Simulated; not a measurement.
Reactions of C₂H₆F₂Si₂, SMILES `C=C[Si](F)(F)[SiH3]`.

Computed with an electronic-structure code on PBE0-D4/def2-TZVP structures; ΔE is electronic, products minus reactants. CBS: MP2 limit from def2 TZ/QZ plus the TZ coupled-cluster correction, frozen cores. This one scheme is used for every species, atoms too. Open shells (•) are unrestricted, without spin–orbit coupling. Spin–orbit coupling would lower the free atoms: a little for C, F, Si. Each species was taken in one conformer, which may not be the lowest.

Task: Order these by ΔE at CCSD(T)/CBS, lowest first. (Best estimate.)
A. `C=C[Si](F)(F)[SiH3]` → 2 C• + 2 F• + 6 H• + 2 Si•
B. `C=C[Si](F)(F)[SiH3]` + H₂ → `C=C[SiH](F)F` + SiH₄
C. `C=C[Si](F)(F)[SiH3]` + HCl → `F[Si](F)([SiH3])Cl` + `C=C`
D. `C=C[Si](F)(F)[SiH3]` + `CNCF` → `CN([SiH3])CF` + `C=C[SiH](F)F`
E. `C=C[Si](F)(F)[SiH3]` + `[SiH3]O[SiH3]` → `[SiH3]O[SiH2][SiH3]` + `C=C[SiH](F)F`
F. `C=C[Si](F)(F)[SiH3]` + HCl → `C=C[Si](F)(F)Cl` + SiH₄
G. `C=C[Si](F)(F)[SiH3]` + BH₃ → `B[Si](F)(F)[SiH3]` + `C=C`
H. `C=C[Si](F)(F)[SiH3]` + NH₃ → `N[Si](F)(F)[SiH3]` + `C=C`

Result: F (-1.22 eV), C (-1.02 eV), H (-0.66 eV), D (-0.53 eV), B (-0.32 eV), E (-0.06 eV), G (+0.38 eV), A (+47.98 eV).

Largest T1 diagnostic: 0.013, for `B[Si](F)(F)[SiH3]`.

Wall-clock times of runs on species here: PBE0-D4/def2-TZVP vibrational analysis (14 runs), 0.15 s to 3.5 min each. They ran on 2 to 4 threads of various AMD EPYC and Arm Neoverse processors (where recorded). Some shared hosts; development build.
